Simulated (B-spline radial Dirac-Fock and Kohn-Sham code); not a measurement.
**X-ray scattering factor of Rf³⁺**

System: the Rf³⁺ ion, configuration [Rn] 5f14 7s1 (predicted ground configuration).

The run's input, task.json:

```json
{"items": [{
  "Z": 104,
  "q": 3,
  "cfg": [[1, 0, 2], [2, 0, 2], [2, 1, 6], [3, 0, 2], [3, 1, 6], [3, 2, 10], [4, 0, 2], [4, 1, 6], [4, 2, 10], [4, 3, 14], [5, 0, 2], [5, 1, 6], [5, 2, 10], [5, 3, 14], [6, 0, 2], [6, 1, 6], [7, 0, 1]],
  "A": 267,
  "rrms": 5.9532,
  "do": ["scatter"],
  "s": [0.0, 0.05, 0.1, 0.15, 0.2, 0.25, 0.3, 0.35, 0.4, 0.45, 0.5, 0.6, 0.7, 0.8, 0.9, 1.0, 1.1, 1.2, 1.4, 1.6, 1.8, 2.0, 2.5, 3.0, 3.5, 4.0, 5.0, 6.0],
  "pz": [0, 0.1, 0.2, 0.3, 0.4, 0.5, 0.6, 0.8, 1.0, 1.2, 1.4, 1.6, 1.8, 2.0, 2.5, 3.0, 4.0, 5.0, 7.0, 10.0, 15.0, 20.0, 30.0, 40.0, 60.0, 100.0],
  "hv_scatter": [8047.8, 10000, 20000, 30000, 50000, 100000, 200000, 500000]
}]}
```

Launch: `python xray_run.py task.json out`

Level of theory: configuration-average Dirac-Fock orbitals; a B-spline atomic structure program. f₀ is the Fourier transform of the spherical electron density, S the Waller-Hartree incoherent function, and s = sin θ/λ. The electron scattering factor follows from the Mott-Bethe formula f_e = 0.023934 Å⁻¹·(Z − f₀)/s².

```tsv
s (Å⁻¹)	f₀	S	f_e (Å)
0	101.000	0.000	–
0.05	100.071	1.062	37.616
0.1	97.490	3.662	15.582
0.15	93.738	6.805	10.916
0.2	89.319	9.934	8.785
0.25	84.614	12.857	7.424
0.3	79.884	15.564	6.413
0.35	75.304	18.126	5.607
0.4	70.990	20.600	4.938
0.45	67.006	22.989	4.372
0.5	63.373	25.279	3.889
0.6	57.108	29.553	3.118
0.7	51.972	33.505	2.541
0.8	47.705	37.183	2.105
0.9	44.098	40.585	1.770
1	40.996	43.733	1.508
1.1	38.279	46.671	1.300
1.2	35.857	49.424	1.133
1.4	31.626	54.336	0.884
1.6	27.952	58.374	0.711
1.8	24.713	61.653	0.586
2	21.906	64.420	0.491
2.5	16.858	70.227	0.334
3	14.059	75.160	0.239
3.5	12.325	79.260	0.179
4	10.870	82.486	0.139
5	8.222	86.974	0.092
6	6.349	90.006	0.065
```

f₀ starts at the number of electrons, 101, and has fallen to half at s ≈ 0.73 Å⁻¹. The sum of ⟨r²⟩ over the electrons is 51.46 bohr². For an ion f_e diverges as s goes to zero, because of the net charge.

Values without a named source are computed, but for edge energies of neutral atoms, which are taken from tables.
